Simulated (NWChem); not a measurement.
```json
[
 {"": "A", "SMILES": "C=CB(N)O", "formula": "C2H6BNO", "geometry optimised at": "B3LYP/6-31G* (spherical d)"},
 {"": "B", "SMILES": "[OH2]->[Mg](<-[OH2])([Cl])[Cl]", "formula": "MgH4O2Cl2", "geometry optimised at": "PBE0/def2-SVP"},
 {"": "C", "SMILES": "S[Te][GeH3]", "formula": "GeH4TeS", "geometry optimised at": "PBE0/def2-SVP"},
 {"": "D", "SMILES": "[SiH3][BiH2]", "formula": "SiBiH5", "geometry optimised at": "PBE0/def2-SVP"}
]
```

Problem. Rank by dipole moment, lowest first, as NWChem gives it at TPSSh/def2-SVP; def2 core potentials past Kr. Flexible species stand in one conformer each, which need not be the lowest.

Solution. D (1.00 D), C (1.39 D), A (2.67 D), B (4.64 D)
